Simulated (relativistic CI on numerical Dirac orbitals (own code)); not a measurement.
**Electric-dipole transitions in Fr73+**

Calculated at this level of theory: Dirac-Coulomb-Breit CI, KLI orbitals optimised for each configuration, a model potential for QED, unscaled Slater integrals (own radial code, finite nucleus).

Configuration list (outside the closed core [Ne]): 3s²3p², 3s²3p3d, 3s3p³, 3s²3d², 3p⁴, 3s3p²3d, 3p²3d², 3s3p3d², 3p³3d, 3s²3d4s, 3s²3d4p, 3s²3p4s, 3s3p3d4s, 3p³4s, 3s3p3d4p, 3s²3p4p, 3p³4p, 3s²3p4d, 3p²3d4s, 3s²3p4f, 3s3p²4s, 3p²3d4p, 3s3p²4p, 3s3p²4d, 3s3p²4f, 3s²4s², 3s²3p5s, 3s²4s4p, 3s²3p5p, 3s²3p5d, 3s²3p5f, 3s²3p5g, 3s²4p², 3s3p4s², 3s3p4s4p, 3s3p²5s. Levels of other configurations are missing.

| λ vac (Å) | Lower | Upper | A (s⁻¹) | log gf | S velocity/length |
| --- | --- | --- | --- | --- | --- |
| 2.8831 | 3s3p³ ³P°2 [4] | 3s3p²4d ³D3 [361] | 2.18e+14 | 0.28 | 0.98 |
| 2.8854 | 3s²3p² ³P1 [2] | 3s²3p4d ³P°2 [349] | 1.89e+14 | 0.07 | 0.98 |
| 2.8897 | 3s²3p² ¹D2 [3] | 3s²3p4d ³F°3 [350] | 2.25e+14 | 0.30 | 0.98 |
| 3.0215 | 3s²3p3d ³F°2 [6] | 3s²3p4f ³G3 [353] | 4.49e+14 | 0.63 | 0.99 |
| 3.0271 | 3s3p²3d ³D1 [10] | 3s3p²4f ³F°2 [363] | 4.15e+14 | 0.45 | 0.97 |
| 3.0316 | 3s3p²3d ³D2 [11] | 3s3p²4f ³F°3 [366] | 4.51e+14 | 0.64 | 0.98 |
| 3.0591 | 3s²3p3d ³D°1 [7] | 3s²3p4f ³F2 [354] | 3.08e+14 | 0.34 | 0.99 |
| 3.1443 | 3s²3p3d ³F°3 [9] | 3s²3p4f ³G4 [356] | 4.61e+14 | 0.79 | 0.99 |
| 3.1451 | 3s²3p3d ³P°2 [8] | 3s²3p4f ³D3 [355] | 4.29e+14 | 0.65 | 0.99 |
| 3.1470 | 3s3p²3d ³D3 [12] | 3s3p²4f ³F°4 [367] | 4.67e+14 | 0.80 | 0.98 |
| 3.1546 | 3s3p²3d ³F2 [13] | 3s3p²4f ³G°3 [368] | 4.50e+14 | 0.67 | 0.97 |
| 11.211 | 3s²3p² ³P0 [1] | 3s²3p3d ³D°1 [7] | 2.03e+13 | 0.06 | 1.02 |
| 11.242 | 3s²3p² ³P1 [2] | 3s²3p3d ³P°1 [23] | 1.64e+13 | -0.03 | 1.01 |
| 11.279 | 3s²3p3d ³F°3 [9] | 3s²3d² ¹G4 [71] | 1.33e+13 | 0.36 | 1.01 |
| 11.314 | 3s3p²3d ³D3 [12] | 3s3p3d² ³F°4 [97] | 1.36e+13 | 0.37 | 0.97 |
| 11.337 | 3s3p³ ³P°2 [4] | 3s3p²3d ³D2 [41] | 1.35e+13 | 0.11 | 1.02 |
| 11.345 | 3s²3p² ¹D2 [3] | 3s²3p3d ³D°2 [25] | 1.61e+13 | 0.19 | 1.01 |
| 11.463 | 3s²3p² ¹D2 [3] | 3s²3p3d ³F°3 [22] | 8.98e+12 | 0.09 | 1.03 |
| 11.580 | 3s²3p3d ³D°1 [7] | 3s²3d² ³F2 [46] | 2.02e+13 | 0.31 | 1.01 |
| 11.873 | 3s²3p3d ³F°2 [6] | 3s3p²3d ³G3 [40] | 9.43e+12 | 0.14 | 1.01 |

Terms are leading LS components. Brackets give the number of a level in order of energy, since labels repeat. The list gives strong lines, with weight on those to low levels, among the lowest 400 of 1108 levels, so that lines to higher ones, which can be the strongest, are missing. Levels whose partners in the same complex of configurations lie outside the list can be far off, and so can their lines. Rates are taken at the computed energies, electric ones in the length gauge. A velocity-to-length ratio far from 1 marks an uncertain rate.

At this charge energies of transitions that change n are usually good to better than 1 %, and those within a shell (Δn = 0) to a few per cent.

LS names give the leading component of a level, which can be under half, so a name can repeat, a term be missing and a line seem to break the LS rules.

Cost: the calculation behind this took 2 s of wall time on one thread (processor not recorded).
